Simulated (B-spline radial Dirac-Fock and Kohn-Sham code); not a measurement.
Elastic scattering of 58.8 eV electrons by the Ts atom

Method: relativistic (Dirac) partial waves in the static field of the Dirac-Fock atom with Furness-McCarthy exchange, without polarisation or absorption potentials. Computed with a B-spline atomic structure program. Below a few hundred eV the neglected polarisation potential matters, most of all at small angles.

Input file task.json (cfg lists n, l and occupation; rrms is the nuclear radius in fm):

```json
{"items": [{
  "Z": 117,
  "q": 0,
  "cfg": [[1, 0, 2], [2, 0, 2], [2, 1, 6], [3, 0, 2], [3, 1, 6], [3, 2, 10], [4, 0, 2], [4, 1, 6], [4, 2, 10], [4, 3, 14], [5, 0, 2], [5, 1, 6], [5, 2, 10], [5, 3, 14], [6, 0, 2], [6, 1, 6], [6, 2, 10], [7, 0, 2], [7, 1, 5]],
  "A": 294,
  "rrms": 6.1289,
  "do": "elastic",
  "energies": [[58.8, 0]],
  "theta": [0, 10, 20, 30, 40, 50, 60, 70, 80, 90, 100, 110, 120, 130, 140, 150, 160, 170, 180]
}]}
```

Run with: `python xray2_run.py task.json out`

```csv
θ (°),dσ/dΩ (a₀²/sr),Sherman function
0,73.5,0.000
10,52.1,-0.021
20,20.2,-0.055
30,6.62,-0.022
40,5.33,0.197
50,6.03,0.290
60,4.46,0.358
70,2.06,0.359
80,1.35,-0.221
90,2.05,-0.473
100,2.26,-0.461
110,1.51,-0.444
120,0.888,-0.240
130,0.919,0.070
140,0.940,0.132
150,0.563,0.135
160,0.324,0.074
170,0.579,0.004
180,0.811,0.000
```

Question: What integrated cross sections go with this distribution?

Answer: The total elastic cross section is 48.1 a₀², the first transport cross section 20.5 a₀² and the second, weighted with (3/2) sin²θ, 30.8 a₀². The mean deflection is ⟨1 − cos θ⟩ = 0.426, and 17 % of the collisions scatter beyond 90°.

On this grid of angles the cross section has minima near 40°, 80°, 120°, 160°, from interference among the few low partial waves with large phase shifts.

Phase shifts modulo π (rad) for κ = −1 to −5: -0.490, -0.441, -0.430, -1.287, 1.122.
